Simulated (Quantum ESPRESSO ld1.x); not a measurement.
The plutonium ion Pu82+, 12 electrons, occupied as [Ne] 3s2 (the NIST ground configuration). Method: Dirac Kohn-Sham, relativistic LDA (MacDonald-Vosko exchange, VWN5 correlation), spin-unpolarised, spherical densities, point nucleus; computed with ld1.x of Quantum ESPRESSO 7.5.

Unscreened Slater integrals over Kohn-Sham orbitals (cm^-1). Large and small components are both included. Empty in this configuration: 3p1/2, 3p3/2, 4s1/2.

integral           value
F0(4s1/2,4s1/2)   794850
F0(4s1/2,3p3/2)   962570
G1(4s1/2,3p3/2)   105380
F0(4s1/2,3p1/2)   988770
G1(4s1/2,3p1/2)   106840
F0(4s1/2,3s1/2)   971860
G0(4s1/2,3s1/2)    88130
F0(4s1/2,2p3/2)  1125700
G1(4s1/2,2p3/2)    65333
F0(3p3/2,3p3/2)  1431400
F2(3p3/2,3p3/2)   703440
F0(3p3/2,3p1/2)  1510000
G2(3p3/2,3p1/2)   688870
F0(3p3/2,3s1/2)  1457500
G1(3p3/2,3s1/2)   929390
F0(3p3/2,2p3/2)  1892300
F2(3p3/2,2p3/2)   513680
G0(3p3/2,2p3/2)   209360
G2(3p3/2,2p3/2)   229790
F0(3p1/2,3p1/2)  1611300
F0(3p1/2,3s1/2)  1542900
G1(3p1/2,3s1/2)   927270
F0(3p1/2,2p3/2)  2080800
G2(3p1/2,2p3/2)   236540
F0(3s1/2,3s1/2)  1489900
F0(3s1/2,2p3/2)  1932400
G1(3s1/2,2p3/2)   204630
F0(2p3/2,2p3/2)  3712200
F2(2p3/2,2p3/2)  1763700

Time and hardware: the run behind this needed 0.8 s of wall time on one thread (processor not recorded).
